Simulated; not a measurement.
The numbers below are computed, except where a source is named.
Species: neutral calcium. Configuration: [Ar] 4s2 (the NIST ground configuration).

Code: a radial shooting solver on a logarithmic mesh with Libxc functionals. Model: scalar-relativistic Kohn-Sham, PBE, spin-unpolarised, spherical densities, finite nucleus; Fermi nuclear charge, rms radius 3.4776 fm.

Energy parts (hartree):
total: -680.32405
kinetic: 684.94539
electron-nucleus: -1615.74294
Hartree: 286.45354
exchange-correlation: -35.98004

Orbitals (lengths in bohr, moments of r in powers of bohr; <r^-3> diverges for s and p1/2; r(max) is where P^2 peaks):
orbital,occ.,eigenvalue (hartree),<r^2>,<r^-3>,<r>,r(max)
1s,2,-145.1377,0.007943,-,0.07685,0.05028
2s,2,-15.22781,0.1572,-,0.3643,0.2999
2p,6,-12.30142,0.1330,187.0,0.3278,0.2466
3s,2,-1.73059,1.543,-,1.156,0.9938
3p,6,-1.02928,1.907,19.58,1.271,1.048
3d,0,-0.07154,7.961,0.8418,2.374,1.275
4s,2,-0.13841,18.55,-,4.020,3.398
4p,0,-0.05154,34.07,0.8890,5.407,4.368

The highest occupied level is 4s at -3.766 eV. The density falls to 0.001 e/bohr^3 at r = 5.08 bohr. The electron density at the nucleus is 6193 e/bohr^3 (large components only).

Timing: the calculation behind this took 1.1 s (wall time) on one thread (processor not recorded).
